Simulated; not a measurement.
Species: Bk42+. Configuration: [Kr] 4d10 4f9 (the NIST ground configuration).

Calculated with a radial shooting solver on a logarithmic mesh with Libxc functionals: scalar-relativistic Kohn-Sham, PBEsol, spin-polarised, spherical densities, finite nucleus; open shells are filled with parallel spins first (spin-orbit coupling, left out, can overturn this in heavy ions); Fermi nuclear charge, rms radius 5.82 fm (estimated from 0.836 A^(1/3) + 0.57 fm).

Energy parts (hartree):
part                       energy
total                 -31021.7307
kinetic                37486.3343
electron-nucleus      -75913.2036
Hartree                 7850.3417
exchange-correlation    -445.2030

Orbitals (lengths in bohr, moments of r in powers of bohr; r(max) is where P^2 peaks):
1s down: occ. 1; eigenvalue (hartree) -4912.943; r(max) 0.007363; <r> 0.01260
1s up: occ. 1; eigenvalue (hartree) -4912.943; r(max) 0.007363; <r> 0.01260
2s up: occ. 1; eigenvalue (hartree) -986.9681; r(max) 0.04445; <r> 0.05284
2s down: occ. 1; eigenvalue (hartree) -986.9544; r(max) 0.04445; <r> 0.05284
2p up: occ. 3; eigenvalue (hartree) -815.6757; r(max) 0.03857; <r> 0.04998
2p down: occ. 3; eigenvalue (hartree) -815.6627; r(max) 0.03857; <r> 0.04998
3s up: occ. 1; eigenvalue (hartree) -297.6316; r(max) 0.1261; <r> 0.1362
3s down: occ. 1; eigenvalue (hartree) -297.3451; r(max) 0.1260; <r> 0.1361
3p up: occ. 3; eigenvalue (hartree) -250.5446; r(max) 0.1301; <r> 0.1414
3p down: occ. 3; eigenvalue (hartree) -250.2357; r(max) 0.1300; <r> 0.1413
3d up: occ. 5; eigenvalue (hartree) -213.1166; r(max) 0.1065; <r> 0.1288
3d down: occ. 5; eigenvalue (hartree) -212.8739; r(max) 0.1065; <r> 0.1287
4s up: occ. 1; eigenvalue (hartree) -118.5219; r(max) 0.2761; <r> 0.2860
4s down: occ. 1; eigenvalue (hartree) -118.1155; r(max) 0.2762; <r> 0.2863
4p up: occ. 3; eigenvalue (hartree) -102.5121; r(max) 0.2957; <r> 0.3066
4p down: occ. 3; eigenvalue (hartree) -102.1386; r(max) 0.2958; <r> 0.3070
4d up: occ. 5; eigenvalue (hartree) -87.96376; r(max) 0.2950; <r> 0.3111
4d down: occ. 5; eigenvalue (hartree) -87.59315; r(max) 0.2952; <r> 0.3116
4f up: occ. 7; eigenvalue (hartree) -73.74130; r(max) 0.2474; <r> 0.2923
4f down: occ. 2; eigenvalue (hartree) -73.30497; r(max) 0.2478; <r> 0.2930

The highest occupied level is 4f down at -1994.7 eV. The spin density at the nucleus is -138.5 e/bohr^3 (1s 0.2, 2s -34.6, 3s -269.1, 4s 164.9). Spin moment in Bohr magnetons: 5.

Run time: the run behind this took 0.23 s of wall time on one thread (processor not recorded).
